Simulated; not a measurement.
System: ZrO, charge 0, singlet. ZrO (SMILES [Zr]=[O]).
B3LYP-D3(BJ)/def2-TZVP minimum from the program:
```xyz
2

Zr     0.0000     0.0000    -0.2863
O      0.0000     0.0000     1.4315
```
Charge 0, spin multiplicity 1.

Total energies in def2-TZVPP, 10 correlated electrons, 5 frozen orbitals. Radicals and triplets start from unrestricted determinants; spin-orbit coupling is neglected. Cores are frozen in correlated methods (noble-gas shells, and filled d and f shells in the p block). Past Kr the def2 sets carry scalar-relativistic core potentials. The T1 diagnostic of OZr ([O]=[Zr], singlet) is 0.033 in the CCSD(T) run and 0.034 in the CCSDT(Q) run. The restricted determinant of OZr ([O]=[Zr], singlet) is unstable towards broken spin symmetry in at least one set run.

```tsv
method	program	energy (Eh)	minus CCSDT(Q) (mEh)
HF	unnamed code	-121.39167	369.87
MP2	unnamed code	-121.75342	8.12
CCSD	unnamed code	-121.73641	25.13
CCSD(T)	unnamed code	-121.76067	0.88
CCSDT(Q)	unnamed code	-121.76154	0.00
```

Rough core times of the program's runs on a shared machine: CCSD(T) under 20 s, CCSDT(Q) 70 s.
